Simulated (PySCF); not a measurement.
Species: (H2Al-mu-OMe)2, C2H10Al2O2.
Bonds: Al1–O4, Al1–O9, O4–C5, O4–Al6, Al6–O9, O9–C10. Hydrogens: H2, H3 on Al1; H11, H12, H13 on C5; H7, H8 on Al6; H14, H15, H16 on C10.

Theory: PBE0-D3(BJ)/def2-SVP geometry optimisation, gas phase (PySCF 2.14.0).

Q: Give the optimised bond lengths and angles.

A: 
```json
{"bond": "Al1–H2 and 3 like bonds", "length (bohr)": "3.008"}
{"bond": "Al1–O4 and 3 like bonds", "length (bohr)": "3.522"}
{"bond": "O4–C5, O9–C10", "length (bohr)": "2.664"}
{"bond": "C5–H11 and 5 like bonds", "length (bohr)": "2.081"}
```

Bonds in one row agree within 0.02 bohr and their mean is given. A selection of angles:
```json
{"angle": "H2–Al1–H3", "degrees": "120.9"}
{"angle": "H2–Al1–O4", "degrees": "112.2"}
{"angle": "O4–Al1–O9", "degrees": "80.3"}
{"angle": "Al1–O4–C5", "degrees": "130.5"}
{"angle": "Al1–O4–Al6", "degrees": "99.8"}
{"angle": "O4–C5–H11", "degrees": "110.2"}
{"angle": "O4–C5–H12", "degrees": "110.6"}
{"angle": "H11–C5–H12", "degrees": "108.3"}
{"angle": "H12–C5–H13", "degrees": "109.0"}
```

Dihedral angles: O9–Al1–O4–C5 174° (antiperiplanar); O4–Al1–O9–Al6 -1° (synperiplanar); Al1–O4–Al6–O9 -1° (synperiplanar); O4–Al6–O9–Al1 1° (synperiplanar).

O4 (oxygen bonded to 2 Al and C) is planar (angles 130.5°, 129.4° and 99.8°, sum 359.6°, 0.06 Å off the plane of its three neighbours). Al1 (aluminium bonded to 2 O and 2 H) has angles from 80.3° to 120.9°. All 4 Al–O bonds measure 1.863 to 1.865 Å.

No frequency check. One conformer, not necessarily the lowest.

On an Arm Neoverse V2 with one thread, shared host with 192 logical CPUs at a one-minute load of 70, this took 75 s and 0.56 GiB of memory at its peak. That covers the optimisation of the geometry.
